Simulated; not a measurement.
Mg3+, configuration [He] 2s2 2p5.

Calculated with a radial shooting solver on a logarithmic mesh with Libxc functionals: Dirac Kohn-Sham, PBEsol, spin-unpolarised, spherical densities, finite nucleus; open shells are shared between the two j in proportion to 2j + 1; Fermi nuclear charge, rms radius 3.057 fm.

Energy parts (hartree):
part                      energy
total                 -196.02668
kinetic                196.33312
electron-nucleus      -454.54349
Hartree                 76.74232
exchange-correlation   -14.55863

Orbitals (lengths in bohr, moments of r in powers of bohr; <r^-3> diverges for s and p1/2; r(max) is where P^2 peaks):
orbital     occ.  eigenvalue (hartree)   r(max)     <r^4>  <r^-3>    <r^2>
1s1/2          2             -48.28816  0.08518  0.001378       -  0.02304
2s1/2          2              -4.72910   0.5383    0.5366       -   0.5397
2p1/2    1.66667              -3.53751   0.4632    0.5876       -   0.5166
2p3/2    3.33333              -3.52565   0.4646    0.5936   28.28   0.5195

The highest occupied level is 2p3/2 at -95.938 eV. Summed over all electrons, <r^2> = 3.718 bohr^2, which gives a Langevin (diamagnetic) susceptibility term of -2.94 x 10^-6 cm^3/mol. The electron density at the nucleus is 1158 e/bohr^3. For comparison, the ionisation energy in NIST's Atomic Spectra Database is 109.27 eV (semi-empirical). In exact Kohn-Sham theory the highest level is minus the ionisation energy, but local and semilocal functionals leave it too shallow, through self-interaction and a potential that decays too fast; potentials with the right tail come closer. The density falls to 0.001 e/bohr^3 at r = 2.04 bohr.

Beside tabulated values, note that spin-unpolarised runs miss the spin-polarisation part of the exchange energy of open shells.

Timing: the calculation behind this took 0.07 s (wall time) on one thread (processor not recorded).
